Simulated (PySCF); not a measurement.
Isomers of C7H10N4, mass 150.091 u with the commonest isotopes. Computed with PBE0/pcSseg-1 in PySCF (dipole) on a GFN2-xTB geometry, gas phase. One conformer each, none proved a minimum here; rigid rotors.

**Question.** Order these by rotational constant C, largest first.
A. `[CH3:1][CH:2]([CH3:3])[CH2:4][n:5]1[n:6][cH:7][c:8]([C:9]#[N:10])[n:11]1` with C1–C2–C4–N5 -66°, C2–C4–N5–N6 -76°
B. `[CH3:1][CH2:2][C@@H:3]([CH3:4])[n:5]1[n:6][cH:7][c:8]([C:9]#[N:10])[n:11]1` with C1–C2–C3–C4 175°, C2–C3–N5–N6 120°
C. `CC(C)(C)n1cc(C#N)nn1`

**Answer.** B (652.9 MHz), C (595.8 MHz), A (520.8 MHz).

**Question.** Order these by out-of-plane moment Σ m c² = (Ia + Ib − Ic)/2, largest first.
A. `CC(C)(C)n1cc(C#N)nn1`
B. `[CH3:1][CH2:2][CH2:3][n:4]1[n:5][n:6][c:7]([CH3:8])[c:9]1[C:10]#[N:11]` with C1–C2–C3–N4 -178°, C2–C3–N4–N5 105°
C. `[CH3:1][CH:2]([CH3:3])[CH2:4][n:5]1[n:6][cH:7][c:8]([C:9]#[N:10])[n:11]1` with C1–C2–C4–N5 -66°, C2–C4–N5–N6 -76°
D. `[CH3:1][CH:2]([CH3:3])[CH2:4][n:5]1[n:6][n:7][cH:8][c:9]1[C:10]#[N:11]` with C1–C2–C4–N5 170°, C2–C4–N5–N6 99°
E. `[CH3:1][CH2:2][C@@H:3]([CH3:4])[n:5]1[n:6][cH:7][c:8]([C:9]#[N:10])[n:11]1` with C1–C2–C3–C4 175°, C2–C3–N5–N6 120°

**Answer.** E (112.00 u·Å²), A (55.40 u·Å²), D (45.09 u·Å²), C (42.64 u·Å²), B (27.25 u·Å²).

**Question.** Order these by dipole moment, smallest first.
A. `[CH3:1][CH:2]([CH3:3])[CH2:4][n:5]1[n:6][cH:7][c:8]([C:9]#[N:10])[n:11]1` with C1–C2–C4–N5 -66°, C2–C4–N5–N6 -76°
B. `[CH3:1][CH2:2][C@@H:3]([CH3:4])[n:5]1[n:6][cH:7][c:8]([C:9]#[N:10])[n:11]1` with C1–C2–C3–C4 175°, C2–C3–N5–N6 120°
C. `CC(C)(C)N1C=C(C#N)N=N1`
D. `[CH3:1][CH2:2][CH2:3][n:4]1[n:5][n:6][c:7]([CH3:8])[c:9]1[C:10]#[N:11]` with C1–C2–C3–N4 -178°, C2–C3–N4–N5 105°
E. `[CH3:1][CH:2]([CH3:3])[CH2:4][n:5]1[n:6][n:7][cH:8][c:9]1[C:10]#[N:11]` with C1–C2–C4–N5 170°, C2–C4–N5–N6 99°

**Answer.** D (1.61 D), E (2.25 D), B (4.90 D), A (5.08 D), C (7.67 D).

```tsv
SMILES	point group	Ia (u·Å²)	Ib (u·Å²)	Ic (u·Å²)	κ	μa (D)	μb (D)	μc (D)
CC(C)(C)n1cc(C#N)nn1	Cs	180.42	778.67	848.29	-0.95	7.03	3.06	0.00
CC(C)Cn1ncc(C#N)n1	C1	167.92	887.72	970.36	-0.96	4.81	1.62	0.21
CC[C@@H](C)n1ncc(C#N)n1	C1	244.40	753.68	774.08	-0.98	4.68	0.47	1.40
CCCn1nnc(C)c1C#N	C1	278.05	632.59	856.14	-0.66	1.59	0.18	0.12
CC(C)Cn1nncc1C#N	C1	326.52	537.44	773.77	-0.36	2.23	0.02	0.29
```

Timing: 5 timed runs behind this (PBE0/pcSseg-1 NMR shielding; inputs of 21 atoms) took 51 s to 3.3 min of wall time each (median 2.5 min), on one thread of Arm Neoverse V1 (where recorded). Some hosts were shared, so the times are rough.
